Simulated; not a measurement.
Ideal-gas functions of F2H2SeSi2 (`F[Si@@H]1[Se][Si@@H]1F`) at 800 K and 1 bar, from a frequency run at PBE0-D4/def2-TZVP.

Molar mass 175.14 g/mol, point group Cs (symmetry number 1), electronic degeneracy 1, moments of inertia 255.389, 257.92, 440.007 u Å². Harmonic wavenumbers (cm⁻¹, unscaled): 118, 176, 199, 256, 336, 380, 502, 566, 682, 813, 819, 887, 927, 2258, 2262.

Use S(trans) = R[1.5 ln M + 2.5 ln T − 1.1517]; rotational temperatures θ = 24.2544 K / I; S(rot) = R[ln(√π/σ · √(T³/θAθBθC)) + 1.5]; for each mode x = 1.438777 ν̃/T, S = R[x/(eˣ − 1) − ln(1 − e⁻ˣ)] and H = RT x/(eˣ − 1); 1 cm⁻¹ = 0.0119627 kJ/mol; R = 8.31446 J/(mol·K).

**Question.** By hand: the entropy, in J/(mol·K).

**Answer.** Translation 193.8. Rotation: θ = 0.095, 0.094, 0.0551 K, giving 132.3. Vibration, mode by mode: 21.22, 17.91, 16.90, 14.84, 12.63, 11.64, 9.44, 8.52, 7.12, 5.86, 5.81, 5.26, 4.97, 0.74, 0.73, in all 143.6. Electronic 0.0. Sum 469.7 J/(mol·K).

**Question.** By hand: H − E and G − E in kJ/mol, counted from the electronic energy.

**Answer.** Zero-point energy ½ × 11181 × 0.0119627 = 66.9; thermal vibration 55.3; translation, rotation and pV give 4 RT = 26.6. H − E = 148.8 kJ/mol, and G − E = 148.8 − 800 × 469.7/1000 = -227.0 kJ/mol.

Vibration gives 31 % of the entropy, 21.2 J/(mol·K) of it from the mode under 150 cm⁻¹: soft modes count most, and the harmonic formula is weakest for them.

Wall-clock times of runs on this molecule (7 atoms): PBE0-D4/def2-TZVP relaxation, 28 s; PBE0-D4/def2-TZVP vibrational analysis, 2.1 min. They ran on 4 threads of Arm Neoverse V2. The hosts were shared, and the program was a development build.
